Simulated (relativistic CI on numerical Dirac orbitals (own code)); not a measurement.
## Magnetism of Es3+, 5f10, in a crystal field

Calculated by Dirac-Coulomb-Breit CI, KLI orbitals optimised for each configuration, model QED (radiative potential, 1s self-energy scaled to tabulated hydrogen-like ionisation energies), valence Slater integrals scaled by 0.75, one configuration in a parametric crystal field (own radial code).

Field parameters in Wybourne normalisation; cubic f-shell fields have B⁴₄ = √(5/14) B⁴₀ and B⁶₄ = −√(7/2) B⁶₀. The field is a parameter set, without covalency.

S is read from ⟨S²⟩ = S(S + 1).

Powder χT (cm³ K mol⁻¹) by Van Vleck's formula, with temperature-independent terms:

```csv
Field,2 K,5 K,10 K,20 K,50 K,100 K,200 K,300 K
"C2v, B20 = -1310, B22 = 180, B40 = 1070, B42 = -470, B44 = 1350, B60 = -1610, B62 = -770, B64 = 1360, B66 = -670 cm⁻¹",1.62,3.96,6.64,8.82,10.5,11.5,12.3,12.7
"D3d, B20 = 5810, B40 = -2910, B43 = 3550, B60 = -380, B63 = 380, B66 = 1120 cm⁻¹",7.23,7.49,7.91,8.76,10.7,11.9,12.5,12.8
"D3h, B20 = 2260, B40 = -410, B60 = -2020, B66 = 1640 cm⁻¹",7.69,7.88,8.19,8.78,9.91,11,12.2,12.7
"D3h, B20 = 2300, B40 = -390, B60 = -840, B66 = 900 cm⁻¹",8.4,8.63,9.01,9.71,11.2,12.3,12.9,13.1
"Oh, B40 = -5920, B60 = 2000 cm⁻¹",3.47,6.68,8.25,9.31,10.7,11.5,12,12.3
"Oh, B40 = -3720, B60 = -790 cm⁻¹",4.88,5.52,6.55,8.13,10.4,11.8,12.6,12.9
```

(1) For D3d, B20 = 5810, B40 = -2910, B43 = 3550, B60 = -380, B63 = 380, B66 = 1120 cm⁻¹: what effective moment follows at 300 K?

Answers

(1) μ_eff = √(8χT) = 10.11 μB. The LS value g√(J(J + 1)) of the free ion's 5I_8 level is 10.61 μB. The level holds only 73 % of that term, so intermediate coupling accounts for much of any difference.
